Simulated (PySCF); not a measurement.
# Peak assignment

Atom-mapped SMILES (the numbers label the heavy atoms): `[CH3:1][O:2][c:3]1[cH:4][p:5][cH:6][cH:7][c:8]1[CH3:9]` (H(Xn): hydrogen on atom n).

How the numbers were obtained: geometry: GFN2-xTB, NMR shieldings at PBE0/pcSseg-1/GIAO, in PySCF 2.14 (no solvent, non-relativistic, a single conformation, one averaged value for each set of equivalent atoms).

Chemical shifts δ = σref − σ; $^{13}$C (186.93 ppm), $^{1}$H (31.72 ppm) vs TMS, all at this level.

Problem. Assign these signals to the numbered atoms. $^{13}$C{$^{1}$H} NMR (computed): δ 166.8, 157.4, 142.0, 136.3, 135.4, 55.4, 23.0.

Solution. 
```tsv
δ (ppm)	atoms	environment	reason
166.8	C3	aromatic carbon bearing oxygen	the electronegative substituent deshields the carbon that carries it
157.4	C6	aromatic CH	–
142.0	C7	aromatic CH	–
136.3	C8	substituted aromatic carbon	–
135.4	C4	aromatic CH	the aromatic region
55.4	C1	methyl carbon bonded to O	the inductive effect lowers its shielding
23.0	C9	methyl carbon on an aromatic ring	a saturated carbon with 1 carbon neighbour and no heteroatom attached
```

C8 and C4 lie closer than the usual error of such a calculation, so a measured spectrum could show them in the other order.

Problem. Assign these signals to the numbered atoms. $^{1}$H NMR (300 MHz, computed): δ 8.72 (m, 1H), 8.10 (m, 1H), 7.97 (m, 1H), 4.08 (s, 3H), 2.46 (s, 3H).

Solution. 
8.72 → H(C6), hydrogen on an aromatic CH: aromatic region
8.10 → H(C7), hydrogen on an aromatic CH
7.97 → H(C4), hydrogen on an aromatic CH
4.08 → H(C1), hydrogen on a methyl carbon bonded to O: its carbon carries O, an electronegative neighbour
2.46 → H(C9), hydrogen on a methyl carbon on an aromatic ring: benzylic-type position, deshielded by the ring

Splittings by $^{31}$P in the carbon and heteronuclear signals aren't shown, as no couplings were computed. Shifts are as computed. Against solution values, carbons near 30 ppm lie about +3 ppm off and those near 130 ppm about +5 ppm. Of 1211 compounds with measured shifts, 218 miss one by over three times the rms of a fit or turn the order of signals round; such compounds aren't used in these exercises. Multiplicities follow the n + 1 count of equivalent neighbours, as no J values were calculated; m marks all less simple cases, F and P coupling included.

Timing: the PBE0/pcSseg-1 NMR shielding run behind this (18 atoms in its input) took 2.2 min of wall time on one thread (processor not recorded).
